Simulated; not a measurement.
Program: an electronic-structure code. Geometries: PBE0-D4/def2-TZVP. ΔE: electronic, gas phase. CCSD(T)/CBS adds triple-zeta CCSD(T) − MP2 to the extrapolated MP2 energy (def2 sets, frozen cores). This one scheme is used for every species. DFT in def2-TZVPP. B3LYP here is the variant with VWN-RPA as its local correlation; programs differ in this. Scalar relativity is left out up to krypton. Each species was taken in one conformer, which may not be the lowest.

`CC(C)(C)[O][Cu]` + H₂O → `CC(C)(C)[O][Cu-][OH2+]`  (adduct formation)

CCSD(T)/CBS gives -1.21 eV.

**Question.** Another level gave -1.27 eV. Which?
A. CAM-B3LYP/def2-TZVPP
B. B3LYP/def2-TZVPP
C. B3LYP-D4/def2-TZVPP
D. PBE-D4/def2-TZVPP

**Answer.** A. CAM-B3LYP -1.27, B3LYP-D4 -1.17, B3LYP -1.12, PBE-D4 -1.23 eV.

Largest T1 diagnostic among the species: 0.029, so the coupled-cluster value is less sure than usual.

The D4 term adds −0.05 eV with B3LYP and −0.03 eV with PBE0; it sums over pairs of atoms, weighted by their polarisabilities, and B3LYP, whose exchange is more repulsive, gets the larger term. From r2SCAN to r2SCAN0 (25 % exact exchange), in def2-TZVPP and without D4, ΔE moves by +0.06 eV. Leaving LDA and LC-ωPBE aside and taking each functional with its dispersion term where it has one, the values, not all of them listed here, spread over 0.27 eV, from r2SCAN-D4 to revPBE-D4. LDA lies −0.46 eV from PBE without D4.

Wall-clock times of runs on species here (3 to 15 atoms): CCSD(T)/def2-TZVPP single point, 0.3 s on 2 threads; PBE0-D4/def2-TZVP vibrational analysis (2 runs), 0.8 s to 2.9 min each on 2 threads, plus one NVIDIA H100 GPU for one of the runs. The processor was AMD EPYC 7R13 (where recorded). Some hosts and some GPUs were shared with other jobs. The program was a development build.
